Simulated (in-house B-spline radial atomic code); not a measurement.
Inner levels of roentgenium as electrons are removed. A shift is the extra binding of the orbital against the neutral atom ([Rn] 5f14 6d10 7s1). Computed with a B-spline radial code for spherical atoms: non-relativistic Hartree-Fock, average of the configuration, point nuclei.

For ions that NIST doesn't list, the configuration is carried over from the isoelectronic series.

This level leaves out relativity, spin-orbit splitting included, which matters for heavy ions.

| ion | configuration | shift of 1s (eV) | radius of 1s (bohr) | Σ<r²> (bohr²) | change of density at nucleus (bohr⁻³) |
| --- | --- | --- | --- | --- | --- |
| Rg95+ | [Ne] 3s2 3p4 | 9574.51 | 0.013601 | 0.13058 | -2786.08 |
| Rg96+ | [Ne] 3s2 3p3 | 9865.62 | 0.0136 | 0.11295 | -2409.3 |
| Rg97+ | [Ne] 3s2 3p2 | 10158.5 | 0.013599 | 0.095525 | -2029.46 |
| Rg98+ | [Ne] 3s2 3p1 | 10453 | 0.013597 | 0.078302 | -1646.57 |
| Rg99+ | [Ne] 3s2 | 10749.4 | 0.013596 | 0.061278 | -1260.58 |
| Rg100+ | [Ne] 3s1 | 11021.8 | 0.013596 | 0.04235 | -15100.6 |
| Rg101+ | [He] 2s2 2p6 | 11295.6 | 0.013595 | 0.023605 | -29106.2 |
| Rg102+ | [He] 2s2 2p5 | 11967.1 | 0.01359 | 0.020815 | -28112.7 |
| Rg103+ | [He] 2s2 2p4 | 12642.7 | 0.013585 | 0.018069 | -27111.2 |
| Rg104+ | [He] 2s2 2p3 | 13322.4 | 0.013579 | 0.015365 | -26101.7 |
| Rg105+ | [He] 2s2 2p2 | 14006.1 | 0.013574 | 0.012702 | -25084.2 |
| Rg106+ | [He] 2s2 2p1 | 14693.9 | 0.013568 | 0.01008 | -24058.7 |
| Rg107+ | [He] 2s2 | 15385.8 | 0.013563 | 0.0074989 | -23025.2 |
| Rg108+ | [He] 2s1 | 15977.4 | 0.013562 | 0.0039768 | -75071.3 |
| Rg109+ | 1s2 | 16571.5 | 0.013559 | 0.00049049 | -127706 |
| Rg110+ | 1s1 | 18454.8 | 0.013514 | 0.00024349 | -557811 |

Time and hardware: 17 timed runs behind this took 0.01 to 0.13 s of wall time each (median 0.03 s), on one thread (processor not recorded).
